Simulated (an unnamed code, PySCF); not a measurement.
Al2H6, neutral, multiplicity 1. Atoms are numbered in the order given.

```xyz
8

Al     0.0000     0.0000     1.2991
Al     0.0000     0.0000    -1.2991
H     -1.1580     0.0000     0.0000
H      0.0000     1.4192     1.9874
H      0.0000    -1.4192     1.9874
H      1.1580     0.0000     0.0000
H      0.0000     1.4192    -1.9874
H      0.0000    -1.4192    -1.9874
```
Charge 0, spin multiplicity 1.

Geometry: PBE0-D3(BJ)/def2-TZVP. The isomer is the one that the SMILES or the coordinates give; other isomers of the formula were not compared.

Vertical ionisation energy (IE) and electron affinity (EA) in eV. Rows of orbital energies are one-electron estimates. Where ΔSCF, EOM or ADC give a negative EA the extra electron is unbound and the value depends on the basis.

```tsv
level	IE	EA
−ε(HOMO), −ε(LUMO), r2SCAN/def2-TZVPD (PySCF)	7.67	1.54
−ε(HOMO), −ε(LUMO), PBE/def2-TZVPD (PySCF)	7.35	1.90
ΔSCF, CAM-B3LYP/def2-TZVPD (unnamed code), final states of multiplicity 2 and 2	11.01	-0.47
ΔSCF, PBE/def2-TZVPD (unnamed code), final states of multiplicity 2 and 2	10.12	-0.12
```

Problem. What vertical singlet–triplet gap does ΔSCF give with CAM-B3LYP/def2-TZVPD (unnamed code) and with PBE/def2-TZVPD (unnamed code)? (Estimate from the structure and the level; the computed values follow.)

Solution. 6.51 and 5.31 eV (triplet above singlet where positive).
